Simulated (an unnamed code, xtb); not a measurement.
## Isomers of C2H4ClKSi in order of energy

3 gas-phase structures of C2H4ClKSi, found in a search over its isomers (lower ones may exist). Each was relaxed with GFN2-xTB; where two conformers were screened, the lower at r2SCAN-D4/def2-SVP is listed:

A. a singlet given by its coordinates
B. `Cl[SiH2]/C=[CH]/[K]`, a singlet
C. a singlet given by its coordinates

A (Å):

| atom | x (Å) | y (Å) | z (Å) |
| --- | --- | --- | --- |
| C | 0.3638 | -2.8736 | -2.0143 |
| C | 1.2417 | -1.9992 | -2.9075 |
| Cl | -1.3837 | -2.5377 | -4.7393 |
| K | -2.9397 | -0.3180 | -4.3303 |
| Si | -0.5977 | -1.5100 | -2.9320 |
| H | 0.2770 | -3.9113 | -2.3128 |
| H | 0.5441 | -2.7800 | -0.9506 |
| H | 1.6947 | -2.5008 | -3.7544 |
| H | 1.9564 | -1.3741 | -2.3866 |

Close contacts (Å): C1–C2 1.53, C1–Si5 1.90, C2–Si5 1.90, Cl3–K4 2.74, Cl3–Si5 2.22, K4–Si5 2.98, C1–H6 1.08, C1–H7 1.08, C2–H8 1.08, C2–H9 1.08.

C (Å):

```json
{"atom": "C", "x (Å)": "0.3546", "y (Å)": "-1.5823", "z (Å)": "-3.1286"}
{"atom": "C", "x (Å)": "1.6101", "y (Å)": "-1.3350", "z (Å)": "-3.4693"}
{"atom": "Cl", "x (Å)": "-2.2290", "y (Å)": "-2.6711", "z (Å)": "-1.7206"}
{"atom": "K", "x (Å)": "-2.6071", "y (Å)": "-4.4312", "z (Å)": "-3.8882"}
{"atom": "Si", "x (Å)": "-0.2469", "y (Å)": "-3.2341", "z (Å)": "-2.4485"}
{"atom": "H", "x (Å)": "0.4270", "y (Å)": "-3.2774", "z (Å)": "-1.1280"}
{"atom": "H", "x (Å)": "-0.3844", "y (Å)": "-0.8035", "z (Å)": "-3.3025"}
{"atom": "H", "x (Å)": "2.3837", "y (Å)": "-2.0768", "z (Å)": "-3.3310"}
{"atom": "H", "x (Å)": "1.9349", "y (Å)": "-0.3949", "z (Å)": "-3.8925"}
```

Close contacts (Å): C1–C2 1.32, C1–Si5 1.88, Cl3–K4 2.82, Cl3–Si5 2.19, K4–Si5 3.01, C1–H7 1.09, C2–H8 1.08, C2–H9 1.08, Si5–H6 1.48.

Task: Which do you expect lowest at r2SCAN-D4/def2-SVP, and how would the others follow?

Result: Calculated order at r2SCAN-D4/def2-SVP: A (0.0), C (6.0), B (31.2) kcal/mol.

Energies above the lowest of each column, in kcal/mol; the last columns are at PBE0-D3(BJ)/def2-SVP geometries and were run for some of them only (a dash: not run or not comparable):

```
structure  GFN2-xTB  HF/STO-3G  r2SCAN-D4/def2-SVP  PBE0-D3(BJ)/def2-SVP
        A       1.8        0.0                 0.0                   0.0
        C       0.0        9.4                 6.0                   5.9
        B      24.5       42.0                31.2                     –
```

PBE0-D3(BJ)/def2-SVP puts A lowest of those it was run on; GFN2-xTB picks C. Some further structures that were screened fall inside this span and aren't listed. Flexible structures stand in one conformer each, not always the lowest. Frequencies (PBE0-D3(BJ)/def2-SVP) were run for A alone.

Programs: unnamed code, xtb 6.7.1.

Wall times with 9 atoms in the input: unnamed code (11 runs), 0.77 s to 4.3 min each. They ran on 2 threads of Intel Xeon at 2.5 GHz (Skylake/Cascade Lake). The times give a sense of scale. The hosts were shared with other jobs. The unnamed code was a development build.
